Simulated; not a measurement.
`CNBOCF` + `[CH3][GaH][SH]` → `CNBS` + `[CH3][GaH][O]CF`  (redistribution)

Computed with an electronic-structure code on PBE0-D4/def2-TZVP structures; ΔE is electronic, products minus reactants. CBS: MP2 limit from def2 TZ/QZ plus the TZ coupled-cluster correction, frozen cores. DFT in def2-TZVPP. B3LYP here is the variant with VWN-RPA as its local correlation; programs differ in this. For Ga outer-core shells are correlated without core-valence functions, which leaves a few kJ/mol of doubt a bond. Scalar relativity is left out up to krypton. One conformer a species, not always the lowest.

```
          level  ΔE (kcal/mol)  difference from CCSD(T)/CBS
         PBE-D4           15.6                         -1.1
        PBE0-D4           16.8                          0.1
        ωB97X-V           16.0                         -0.7
        ωB97M-V           17.0                          0.3
         B2PLYP           16.3                         -0.4
            PBE           15.7                         -1.0
         r2SCAN           16.3                         -0.4
           PBE0           16.9                          0.2
          B3LYP           16.8                          0.1
  HF/def2-TZVPP           18.9                          2.2
 MP2/def2-TZVPP           15.6                         -1.1
CCSD/def2-TZVPP           16.6                         -0.1
  HF/def2-QZVPP           18.9                          2.2
   HF/CBS(def2)           18.8                          2.1
  MP2/CBS(def2)           16.1                         -0.6
 CCSD/CBS(def2)           17.1                          0.4
    CCSD(T)/CBS           16.7                            0
```

Largest T1 diagnostic among the species: 0.013.

In def2-TZVPP, CCSD(T) changes the Hartree–Fock value by −2.7 kcal/mol (the triples alone add −0.4 kcal/mol) and MP2 changes it by −3.3 kcal/mol. From PBE to PBE0 (25 % exact exchange), in def2-TZVPP and without D4, ΔE moves by +1.2 kcal/mol.

CCSD(T)/CBS has its own doubt, a few kJ/mol and more with outer-core shells, so smaller differences from it don't rank the levels.

Wall-clock times of runs on species here (8 to 13 atoms): PBE-D4/def2-TZVPP single point (4 runs), 1.8 to 3.4 s each on 2 to 4 threads; wB97X-V/def2-TZVPP single point (4 runs), 4.2 to 10 s each on 2 to 4 threads; B97M-V/def2-TZVPP single point (2 runs), 9 to 12 s each on 2 threads; PBE0-D4/def2-TZVP relaxation (4 runs), 17 to 87 s each on 2 to 4 threads; MP2/def2-QZVPP single point (4 runs), 22 to 29 s each on 2 to 4 threads; CCSD(T)/def2-TZVPP single point (4 runs), 52 s to 5.2 min each on 2 to 4 threads. They ran on Arm Neoverse V1 or Intel Xeon 6975P-C (where recorded). Some hosts were shared, so the times are rough. The program was a development build.
